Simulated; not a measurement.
All-electron atom: neutral roentgenium in [Rn] 5f14 6d10 7s1 (a chosen configuration; the ground configuration is not known). All-electron calculation, scalar-relativistic Kohn-Sham, AM05, spin-polarised, spherical densities, finite nucleus; open shells are filled with parallel spins first (spin-orbit coupling, left out, can overturn this in heavy ions); Fermi nuclear charge, rms radius 6.05 fm (estimated from 0.836 A^(1/3) + 0.57 fm). Program: a radial shooting solver on a logarithmic mesh with Libxc functionals.

Unscreened Slater integrals over Kohn-Sham orbitals (cm^-1). They are taken over the spin-up orbitals.

F0(6d,6d): 107130
F2(6d,6d): 55445
F4(6d,6d): 36603
F0(6d,7s): 87365
G2(6d,7s): 31717
F0(6d,6p): 126600
F2(6d,6p): 59684
G1(6d,6p): 65547
G3(6d,6p): 41073
F0(6d,5f): 137070
F2(6d,5f): 38472
F4(6d,5f): 18732
G1(6d,5f): 12712
G3(6d,5f): 11391
G5(6d,5f): 9181.6
F0(7s,7s): 77478
F0(7s,6p): 95406
G1(7s,6p): 10189
F0(7s,5f): 99699
G3(7s,5f): 3772.3
F0(6p,6p): 164670
F2(6p,6p): 90075
F0(6p,5f): 193390
F2(6p,5f): 78095
G2(6p,5f): 37671
G4(6p,5f): 30029
F0(5f,5f): 271210
F2(5f,5f): 138210
F4(5f,5f): 92171
F6(5f,5f): 68515

Cost: the calculation behind this needed 0.5 s of wall time on one thread (processor not recorded).
